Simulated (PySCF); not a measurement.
Run record: geometry optimisation, `[O+]#[C-]->[Ru](<-[PH3])(<-[PH3])(<-[C-]#[O+])<-[C-]#[O+]` (Ru(PH3)2(CO)3).

Computed with PBE0-D3(BJ)/def2-SVP geometry optimisation, gas phase, def2 core potentials past Kr (PySCF 2.14.0). Start geometry: GFN2-xTB. A driver script takes a list of jobs; this job's settings line and coordinates (Å) are shown.

Input:
```
{"job": {"xc": "PBE0", "basis": "def2-SVP", "d3": "d3bj", "grid": 1, "maxiter": 30, "shake": 0.03, "kind": "geom"}, "charge": 0, "multiplicity": 1}
Ru     0.063270    -0.070350     0.010140
P     -0.024630    -0.019620     2.258950
H      0.645420     0.910090     2.997970
H      0.529470    -1.091190     3.000100
H     -1.184280     0.129080     2.974340
P     -0.016490     0.008480    -2.278310
H      0.639760    -1.014340    -3.015340
H      0.593510     1.039570    -3.043080
H     -1.185470    -0.031660    -2.957330
C      1.913680     0.002610     0.024910
O      3.044670     0.003380     0.013110
C     -0.923130     1.680300     0.025400
O     -1.588030     2.710670    -0.003640
C     -1.004540    -1.646400     0.022330
O     -1.535960    -2.686750     0.014450
```

Output:
```
step   0  E = -1120.17130900  max force = 0.112130
step   1  E = -1120.19841161  max force = 0.008324
step   2  E = -1120.19947180  max force = 0.005666
step   3  E = -1120.19968328  max force = 0.001325
step   4  E = -1120.19972437  max force = 0.000788
step   5  E = -1120.19974726  max force = 0.000557
step   6  E = -1120.19975349  max force = 0.000499
step   7  E = -1120.19975532  max force = 0.000522
step   8  E = -1120.19975662  max force = 0.000419
optimisation converged
```

Energies in Eh; «max force» is the largest Cartesian gradient component in Eh/bohr.

Q: How much energy does the optimisation release, in kJ/mol?

A: E(step 0) − E(last step) = 0.028448 Eh, which is 74.7 kJ/mol.

Q: Give the first gradient maximum in eV/Å.

A: With 1 Eh/bohr = 51.422 eV/Å, 5.766 eV/Å.

In short: final energy -1120.19976 Eh after 8 steps; dipole 0.01 D.

Q: Give the final coordinates.

A: 0.063 Å rms from the input after alignment:
```
atom  x, y, z in Å
Ru1   -0.0077   -0.0071    0.0023
P2    -0.0234    0.0168    2.3149
H3     0.6959    1.0289    3.0027
H4     0.4837   -1.1032    3.0239
H5    -1.2579    0.1468    3.0031
P6     0.0083   -0.0314   -2.3108
H7     0.6677   -1.0893   -2.9892
H8     0.6011    1.0518   -3.0103
H9    -1.2222   -0.0779   -3.0169
C10    1.9051    0.0004    0.0154
O11    3.0579    0.0063    0.0227
C12   -0.9518    1.6589   -0.0209
O13   -1.5086    2.6682   -0.0314
C14   -0.9570   -1.6707    0.0152
O15   -1.5239   -2.6744    0.0234
```

Q: Estimate the wall time. Hardware: Arm Neoverse V1, one thread, shared host. And the peak memory of the process?

A: About 3.7 min, with 0.84 GiB resident at the peak, the Python interpreter and its libraries included.
Labels such as C1 count atoms from 1, the log's own numbers from 0.
